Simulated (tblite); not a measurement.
Compound: C6H8OSSi.
Atom-mapped SMILES: `[CH:1]#[C:2][Si@H:3]([O:4][CH:5]=[CH2:6])[S:7][CH:8]=[CH2:9]` (hydrogens: H10 on C1; H11 on Si3; H12 on C5; H13, H14 on C6; H15 on C8; H16, H17 on C9)

Computed with GFN2-xTB (tblite), gas phase: L-BFGS steps from a force-field or distance-geometry start until the largest atomic force falls under 0.01 eV/Å.

Step 79: E = -704.5760 eV
```
atom  x, y, z in Å  |  force x, y, z in eV/Å
C1     -0.0082    2.4155   -1.8375    0.024   0.022  -0.024
C2     -0.1967    1.4472   -1.1497   -0.020  -0.037  -0.024
Si3    -0.3335   -0.0532   -0.0723   -0.039   0.064  -0.004
O4     -1.5209    0.1445    1.0043    0.025  -0.046   0.030
C5     -2.7934   -0.2577    1.1411   -0.004   0.003  -0.035
C6     -3.4360   -1.0722    0.3259   -0.036   0.039  -0.044
S7      1.3619   -0.1445    1.2342    0.017  -0.020   0.020
C8      2.6507   -0.3478    0.0566   -0.012   0.025   0.010
C9      3.9180   -0.3402    0.4297    0.019   0.027   0.039
H10     0.1441    3.2639   -2.4417   -0.023  -0.001   0.016
H11    -0.3618   -1.2400   -0.9199   -0.030  -0.042   0.023
H12    -3.2429    0.1605    2.0339   -0.033  -0.014  -0.019
H13    -4.4560   -1.3518    0.5093    0.024   0.002   0.020
H14    -2.9610   -1.4686   -0.5542   -0.029  -0.004   0.009
H15     2.3351   -0.4799   -0.9669    0.001   0.015   0.037
H16     4.7240   -0.4682   -0.2681    0.024  -0.016  -0.058
H17     4.1695   -0.1952    1.4653    0.091  -0.018   0.005
```

Step 80: E = -704.5776 eV
```
atom  x, y, z in Å  |  force x, y, z in eV/Å
C1     -0.0052    2.4087   -1.8395   -0.008  -0.037   0.008
C2     -0.2000    1.4438   -1.1475    0.015   0.023  -0.079
Si3    -0.3313   -0.0584   -0.0726   -0.030   0.054   0.036
O4     -1.5217    0.1360    1.0005    0.034  -0.031   0.057
C5     -2.7956   -0.2596    1.1424   -0.008  -0.043  -0.065
C6     -3.4448   -1.0668    0.3239    0.006   0.072  -0.024
S7      1.3647   -0.1476    1.2393   -0.008  -0.020  -0.033
C8      2.6542   -0.3415    0.0598   -0.006   0.043  -0.002
C9      3.9223   -0.3406    0.4311    0.001   0.044   0.061
H10     0.1410    3.2536   -2.4504   -0.014  -0.005   0.029
H11    -0.3586   -1.2472   -0.9177   -0.023  -0.037   0.020
H12    -3.2364    0.1528    2.0425   -0.039  -0.011  -0.034
H13    -4.4654   -1.3424    0.5076    0.015  -0.007   0.020
H14    -2.9712   -1.4583   -0.5598   -0.046   0.002   0.018
H15     2.3387   -0.4550   -0.9667    0.003   0.001   0.064
H16     4.7260   -0.4604   -0.2713    0.022  -0.015  -0.045
H17     4.1763   -0.2051    1.4685    0.085  -0.037  -0.032
```

Step 81: E = -704.5790 eV
```
atom  x, y, z in Å  |  force x, y, z in eV/Å
C1     -0.0002    2.4118   -1.8346   -0.035  -0.010  -0.022
C2     -0.2007    1.4452   -1.1474    0.030  -0.029  -0.040
Si3    -0.3285   -0.0577   -0.0733   -0.027   0.018   0.062
O4     -1.5262    0.1345    0.9916    0.059  -0.001   0.084
C5     -2.8008   -0.2572    1.1361    0.052  -0.030  -0.039
C6     -3.4491   -1.0675    0.3222   -0.020   0.028  -0.052
S7      1.3665   -0.1448    1.2472   -0.048  -0.012  -0.058
C8      2.6554   -0.3421    0.0688    0.037   0.057   0.066
C9      3.9268   -0.3405    0.4289   -0.016   0.041   0.065
H10     0.1335    3.2574   -2.4464    0.008   0.017   0.019
H11    -0.3574   -1.2515   -0.9135   -0.007  -0.010   0.028
H12    -3.2402    0.1562    2.0349   -0.052   0.021  -0.004
H13    -4.4692   -1.3423    0.5070    0.001  -0.015   0.012
H14    -2.9706   -1.4643   -0.5556   -0.056  -0.010  -0.017
H15     2.3387   -0.4576   -0.9536   -0.040  -0.018  -0.046
H16     4.7201   -0.4669   -0.2838    0.035  -0.008  -0.041
H17     4.1949   -0.2006    1.4616    0.079  -0.039  -0.016
```

**Question.** Estimate the geometry and energy of step 82. (The exact step hangs on the optimiser's Hessian estimate; all steps are aligned on step 81, rigid shifts and turns removed.)

**Answer.** E = -704.5804 eV, largest force 0.226 eV/Å
```
atom  x, y, z in Å  |  force x, y, z in eV/Å
C1      0.0033    2.3951   -1.8427   -0.053   0.007  -0.040
C2     -0.2027    1.4341   -1.1501    0.030  -0.066  -0.016
Si3    -0.3284   -0.0673   -0.0745   -0.018  -0.022   0.086
O4     -1.5215    0.1178    0.9969    0.042   0.014   0.085
C5     -2.7999   -0.2611    1.1430   -0.012  -0.124  -0.103
C6     -3.4618   -1.0519    0.3167    0.095   0.091   0.030
S7      1.3675   -0.1530    1.2486   -0.059  -0.008  -0.103
C8      2.6608   -0.3246    0.0703    0.074   0.055   0.014
C9      3.9323   -0.3360    0.4356    0.005   0.031   0.105
H10     0.1303    3.2358   -2.4617    0.024   0.042   0.007
H11    -0.3614   -1.2630   -0.9151    0.000   0.018   0.046
H12    -3.2289    0.1377    2.0553   -0.031   0.005  -0.061
H13    -4.4799   -1.3270    0.5073   -0.030  -0.006   0.008
H14    -2.9915   -1.4397   -0.5708   -0.069   0.019   0.015
H15     2.3478   -0.4100   -0.9606   -0.001  -0.013   0.089
H16     4.7242   -0.4508   -0.2852   -0.019   0.016   0.054
H17     4.2028   -0.2241    1.4772    0.020  -0.061  -0.217
```

The energy changes by -0.0014 eV. The first-order estimate −F·Δx gives -0.0035 eV and the mean of the old and new forces, exact on a quadratic surface, -0.0013 eV. The step makes an angle of 82° with the force vector and moves no atom by more than 0.049 Å.

The cost below is that of the whole relaxation. Time: 1.8 s. Hardware: Arm Neoverse V1, one thread, on a shared host.
